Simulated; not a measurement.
Task: The mean radii <r> (bohr) of the occupied orbitals of an atom or ion are listed with their occupations. Calculated with a radial shooting solver on a logarithmic mesh with Libxc functionals: Dirac Kohn-Sham, BLYP, spin-unpolarised, spherical densities, finite nucleus; Fermi nuclear charge, rms radius of each element as measured or else 0.836 A^(1/3) + 0.57 fm.

| orbital | occ. | <r> |
|---|---|---|
| 1s1/2 | 2 | 0.01480 |
| 2s1/2 | 2 | 0.06149 |
| 2p1/2 | 2 | 0.05011 |
| 2p3/2 | 4 | 0.05966 |
| 3s1/2 | 2 | 0.1599 |
| 3p1/2 | 2 | 0.1506 |
| 3p3/2 | 4 | 0.1679 |
| 3d3/2 | 4 | 0.1453 |
| 3d5/2 | 6 | 0.1505 |
| 4s1/2 | 2 | 0.3501 |
| 4p1/2 | 2 | 0.3495 |
| 4p3/2 | 4 | 0.3850 |
| 4d3/2 | 4 | 0.3850 |
| 4d5/2 | 6 | 0.3960 |
| 4f5/2 | 6 | 0.3945 |
| 4f7/2 | 8 | 0.4002 |
| 5s1/2 | 2 | 0.7506 |
| 5p1/2 | 2 | 0.7891 |
| 5p3/2 | 4 | 0.8720 |
| 5d3/2 | 4 | 1.017 |
| 5d5/2 | 6 | 1.050 |
| 6s1/2 | 2 | 1.764 |
| 6p1/2 | 2 | 2.046 |
| 6p3/2 | 4 | 2.333 |

Name the element and its charge. Open shells, if any, are shared by 2j + 1.

Result: Z = 87, francium, charge +1: Fr+ in [Rn]. The 1s radius gives Z: for a bare nucleus <r> = (2 gamma + 1)/(2Z) with gamma = sqrt(1 - (Z/c)^2), 0.01463 bohr for Z = 87, and screening makes it slightly larger (0.01480 here). The occupations add up to 86, and the charge is Z minus that.

Time and hardware: the calculation behind this took 0.14 s (wall time) on one thread (processor not recorded).
